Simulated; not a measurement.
WS2(SMe)2 (C2H6S4W), relaxed as a singlet with RKS PBE-D4/def2-SVP, starting from the GFN2-xTB geometry. Force threshold 0.02 eV/Å.

In the def2 sets W takes a core potential; there is no spin–orbit coupling. The restricted singlet is unstable towards broken spin symmetry in Hartree–Fock (as tested in another run); at PBE-D4/def2-SVP this wasn't settled.

Start:

Cartesian coordinates in Å:
```
W -0.0715 -0.1458 0.8238
S -1.4416 -1.6124 -0.0418
S 0.8297 -1.0259 2.6013
S -1.1527 1.8274 1.3159
C -2.2860 1.8511 -0.1226
H -1.7653 1.4926 -1.0128
H -2.6082 2.8794 -0.2689
H -3.1447 1.2217 0.1065
S 1.6185 0.2121 -0.7511
C 2.3933 -1.4428 -0.6696
H 2.8663 -1.5625 0.3054
H 3.1385 -1.4929 -1.4603
H 1.6237 -2.2021 -0.8259
```

```tsv
step	energy (eV)	largest force component (eV/Å)	SCF passes
1	-47309.1386	0.709	24
2	-47309.2374	0.402	28
3	-47309.2571	0.076	24
4	-47309.2605	0.059	24
5	-47309.2640	0.108	24
6	-47309.2655	0.084	24
7	-47309.2674	0.080	24
8	-47309.2679	0.207	24
9	-47309.2701	0.154	24
10	-47309.2716	0.071	23
11	-47309.2751	0.047	23
13	-47309.2799	0.106	24
15	-47309.2853	0.091	22
17	-47309.2892	0.089	24
19 (rejected)	-47309.2914	0.256	29
21 (rejected)	-47309.2953	0.218	24
23	-47309.3007	0.031	23
25	-47309.3087	0.084	23
27	-47309.3227	0.309	30
29	-47309.3401	0.437	29
31	-47309.3750	0.219	23
33	-47309.3866	0.084	22
35	-47309.3903	0.052	23
37	-47309.3916	0.042	23
39	-47309.3922	0.034	25
40	-47309.3924	0.011	25
```

Force components are those of the run's own axes.

End:

```xyz
13

W     0.102   -0.228    1.672
S    -1.057   -1.946    1.077
S     0.475   -0.147    3.783
S    -1.092    1.693    1.144
C    -1.801    1.343   -0.519
H    -1.004    1.175   -1.267
H    -2.382    2.240   -0.808
H    -2.463    0.457   -0.469
S     2.176   -0.344    0.634
C     1.804   -0.968   -1.058
H     1.397   -1.996   -0.995
H     2.762   -0.966   -1.612
H     1.083   -0.313   -1.582
```

By distances, no bond broke or formed. The bond that changes most is W1–S3, from 2.18 to 2.15 Å (atoms count from 1).

No frequencies were taken in this run, so the end may be a saddle point.

It took 1.9 min on 2 threads of AMD EPYC 7R13 on a shared host.
